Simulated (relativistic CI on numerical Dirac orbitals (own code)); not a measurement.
**Og XLIX: q coefficients and field-shift factors**

Method of calculation: Dirac-Coulomb-Breit CI, KLI orbitals optimised for each configuration, derivatives by finite differences, unscaled Slater integrals, QED left out (own radial code, finite nucleus).

CI space (outside the closed core [Kr] 4d10 4f14 5s2): 5p6.5d2, 5p6.5d.5f, 5p5.5d3, 5p6.5f2, 5p4.5d4, 5p6.5d.6s, 5p6.5f.6s, 5p6.5d.6p. Levels of other configurations are missing.

With x = (α/α₀)² − 1 an excitation energy changes as ω = ω₀ + qx; K = 2q/ω₀ is the relative enhancement. Terms are leading LS components, so labels can repeat. The field-shift factor is F = δν/δ⟨r²⟩ for the transition from the lowest level.

Lowest level 5p6.5d2 3F_2.

| Level | ω₀ (cm⁻¹) | q (cm⁻¹) | K | F (GHz/fm²) |
| --- | --- | --- | --- | --- |
| 5p6.5d2 3P_0 | 64232 | 6952 | 0.216 | 0.708 |
| 5p6.5d2 3F_3 | 448678 | 468300 | 2.09 | 278 |
| 5p6.5d2 3P_2 | 476764 | 468800 | 1.97 | 281 |
| 5p6.5d2 3P_1 | 487568 | 470500 | 1.93 | 280 |
| 5p6.5d2 1G_4 | 492722 | 468900 | 1.9 | 285 |
| 5p6.5d2 3F_4 | 921206 | 936500 | 2.03 | 559 |
| 5p6.5d2 1D_2 | 941969 | 937700 | 1.99 | 569 |
| 5p6.5d2 1S_0 | 1002014 | 937400 | 1.87 | 572 |
| 5p5.5d3 3D°_2 | 1527546 | 115100 | 0.151 | 544 |
| 5p5.5d3 5D°_1 | 1549180 | 124600 | 0.161 | 552 |
| 5p5.5d3 3P°_0 | 1552626 | 113600 | 0.146 | 547 |
| 5p5.5d3 3F°_3 | 1566880 | 113700 | 0.145 | 547 |
| 5p5.5d3 5F°_3 | 1938073 | 577100 | 0.596 | 831 |
| 5p5.5d3 5S°_2 | 1957650 | 578000 | 0.591 | 831 |
| 5p5.5d3 5G°_4 | 1961311 | 577800 | 0.589 | 834 |
| 5p5.5d3 5D°_2 | 1978468 | 584400 | 0.591 | 836 |
| 5p5.5d3 5D°_1 | 1979847 | 578600 | 0.585 | 826 |
| 5p5.5d3 5D°_0 | 1989388 | 579500 | 0.583 | 830 |
| 5p5.5d3 3G°_5 | 1991933 | 578000 | 0.58 | 839 |
| 5p5.5d3 3F°_4 | 1992956 | 576600 | 0.579 | 836 |
| 5p5.5d3 3G°_3 | 1993001 | 579900 | 0.582 | 836 |
| 5p5.5d3 3H°_6 | 1996858 | 573500 | 0.574 | 838 |
| 5p5.5d3 3G°_4 | 2019889 | 577100 | 0.571 | 840 |

At this charge energies of transitions that change n are usually good to better than 1 %, and those within a shell (Δn = 0) to a few per cent.
